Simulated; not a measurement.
Calculated with an electronic-structure code (gas phase, PBE0-D4/def2-TZVP geometries, no zero-point term in ΔE). CCSD(T)/CBS adds triple-zeta CCSD(T) − MP2 to the extrapolated MP2 energy (def2 sets, frozen cores). Functionals use def2-TZVPP. def2 core potentials past Kr. For Te outer-core shells are correlated without core-valence functions, which leaves a few kJ/mol of doubt a bond. One conformer a species, not always the lowest.

`[CH3][AlH][Te][SiH3]` + `CN[SiH3]` → `CN([SiH3])[SiH3]` + `[CH3][AlH][TeH]`  (ligand exchange at the Si–Te bond)

(1) Is it downhill or uphill in electronic energy at CCSD(T)/CBS, and by how much? (Best estimate.)

(2) What do these levels give: PBE-D4, r2SCAN-D4, PBE0-D4, B2PLYP, r2SCAN, PBE0, HF/def2-TZVPP, CCSD/def2-TZVPP, CCSD(T)/def2-TZVPP, MP2/def2-QZVPP, HF/CBS(def2), CCSD/CBS(def2)? (An estimate is asked.)

Largest T1 diagnostic among the species: 0.011.

Answers

(1) The program gave: Uphill: ΔE = +10.1 kJ/mol.

(2) Computed: PBE-D4 18.8, r2SCAN-D4 12.3, PBE0-D4 18.0, B2PLYP 7.4, r2SCAN 12.6, PBE0 18.4, HF/def2-TZVPP 3.6, CCSD/def2-TZVPP 3.4, CCSD(T)/def2-TZVPP 4.5, MP2/def2-QZVPP 12.5, HF/CBS(def2) 2.3, CCSD/CBS(def2) 9.1 kJ/mol.

Wall times of runs on species here (8 to 13 atoms): PBE-D4/def2-TZVPP single point (4 runs), 2.7 to 4.6 s each; PBE0-D4/def2-TZVP vibrational analysis (3 runs), 1.9 to 2.8 min each. They ran on 2 to 4 threads of various Arm Neoverse and Intel Xeon processors (where recorded). Some hosts were shared, and the program was a development build.
